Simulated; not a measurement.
The numbers below are computed, except where a source is named.
The californium ion Cf3+, configuration [Hg] 5f9 6p5 6f1 (not the ground configuration). Code: a radial shooting solver on a logarithmic mesh with Libxc functionals. Model: non-relativistic Kohn-Sham, Tao-Mo meta-GGA, spin-polarised, spherical densities, point nucleus; open shells are filled with parallel spins first (spin-orbit coupling, left out, can overturn this in heavy ions); meta-GGA in the generalised Kohn-Sham scheme; relativity is left out, which matters for an element this heavy.

Local quantities along the radius. ELF = 1/(1 + alpha^2) is the electron localisation function; alpha = (tau - tau_W)/tau_unif compares the Pauli kinetic energy density with that of the uniform gas (summed over spins); s = |grad rho|/(2 (3 pi^2)^(1/3) rho^(4/3)) is the reduced gradient; 4 pi r^2 rho is in e/bohr; -r V(r) is the screened charge that the Kohn-Sham potential of spin up presents (atomic units).

| r (bohr) | ELF | alpha | s | 4 pi r^2 rho | -r V(r) |
|---|---|---|---|---|---|
| 0.001146 | 0.999 | 0.02754 | 0.3879 | 8.982 | 97.34 |
| 0.001591 | 0.999 | 0.03097 | 0.3991 | 15.86 | 97.06 |
| 0.002191 | 0.999 | 0.03630 | 0.4146 | 26.75 | 96.68 |
| 0.003042 | 0.998 | 0.04549 | 0.4373 | 43.66 | 96.15 |
| 0.004189 | 0.996 | 0.06170 | 0.4689 | 66.22 | 95.43 |
| 0.005816 | 0.991 | 0.09488 | 0.5153 | 93.18 | 94.44 |
| 0.008009 | 0.973 | 0.1677 | 0.5775 | 116.5 | 93.11 |
| 0.01112 | 0.887 | 0.3571 | 0.6510 | 127.5 | 91.28 |
| 0.01531 | 0.602 | 0.8138 | 0.6732 | 123.0 | 88.89 |
| 0.02108 | 0.343 | 1.384 | 0.5086 | 119.4 | 85.97 |
| 0.02927 | 0.458 | 1.088 | 0.2824 | 141.7 | 82.23 |
| 0.04031 | 0.688 | 0.6728 | 0.3019 | 177.7 | 77.68 |
| 0.05596 | 0.612 | 0.7955 | 0.4153 | 178.6 | 71.89 |
| 0.07706 | 0.389 | 1.254 | 0.3314 | 159.3 | 65.27 |
| 0.107 | 0.589 | 0.8360 | 0.2302 | 178.5 | 57.65 |
| 0.1473 | 0.602 | 0.8127 | 0.3909 | 162.6 | 49.42 |
| 0.2045 | 0.347 | 1.371 | 0.2532 | 123.7 | 40.57 |
| 0.2816 | 0.688 | 0.6734 | 0.2424 | 138.4 | 32.23 |
| 0.3909 | 0.521 | 0.9586 | 0.5655 | 82.01 | 24.34 |
| 0.5384 | 0.332 | 1.417 | 0.2498 | 46.57 | 17.95 |
| 0.7474 | 0.697 | 0.6590 | 0.3709 | 44.66 | 12.57 |
| 1.029 | 0.417 | 1.183 | 0.5898 | 22.76 | 8.565 |
| 1.429 | 0.466 | 1.069 | 0.5857 | 11.44 | 6.216 |
| 1.968 | 0.543 | 0.9182 | 1.065 | 4.673 | 4.799 |
| 2.731 | 0.053 | 4.218 | 2.070 | 0.8975 | 3.841 |
| 3.761 | 0.018 | 7.289 | 1.047 | 0.3256 | 3.712 |
| 5.222 | 0.020 | 7.086 | 1.864 | 0.1938 | 3.628 |
| 7.191 | 0.004 | 16.51 | 5.266 | 0.03936 | 3.488 |
| 9.982 | 0.000 | 115.9 | 22.53 | 0.001524 | 3.204 |

On this mesh the ELF has minima near r = 0.021, 0.077, 0.20, 0.46, 1.2 bohr, which separate the shells, and maxima near 0.048 (0.70), 0.13 (0.67), 0.33 (0.71), 0.75 (0.70), 1.7 (0.57).

Cost: the calculation behind this took 0.37 s (wall time) on one thread (processor not recorded).
